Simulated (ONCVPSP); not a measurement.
**Pseudopotential generation for Pb (Z = 82): ONCV, PBEsol, fully relativistic.**

Pb (Z = 82), optimised norm-conserving Vanderbilt (ONCV), made with ONCVPSP 4.0.1 (PBEsol, fully relativistic). Core [Xe] 4f14, reference 5d10 6s2 (charge +2). Waves: 6s: rc 1.85 bohr, ncon 3, nbas 7, qcut 2.7 1/bohr, 2 projectors, debl 3.2 Ha; p scattering state at 0.06 Ha: rc 1.60 bohr, ncon 4, nbas 8, qcut 4.9 1/bohr, 1 projector; 5d: rc 1.90 bohr, ncon 3, nbas 7, qcut 6.8 1/bohr, 2 projectors, debl 1.1 Ha. Local part: polynomial inside 1.45 bohr (lpopt 5, dvloc0 4 Ha). Core correction: Teter function, fcfact 2, rcfact 1.

Open shells are filled in proportion to 2j + 1.

All-electron outer shells of the reference configuration (PBEsol, scalar-relativistic, ld1.x):

| shell | level (eV) | outermost node (bohr) | outermost maximum (bohr) |
| --- | --- | --- | --- |
| 5p | -102.63 | 0.49 | 0.88 |
| 5d | -37.88 | 0.52 | 1.07 |
| 6s | -27.52 | 1.01 | 1.93 |

**Question.** Does the generator finish with these settings?

**Answer.** No. ONCVPSP 4.0.1 stopped with "optimize: ERROR ps0norm > uunorm, code will stop": the continuity conditions at rc already need more norm inside rc than the all-electron wave has, so norm conservation cannot be met. It happened in the p channel.

The ONCVPSP run behind this lasted 1 s of wall time on one thread (processor not recorded).
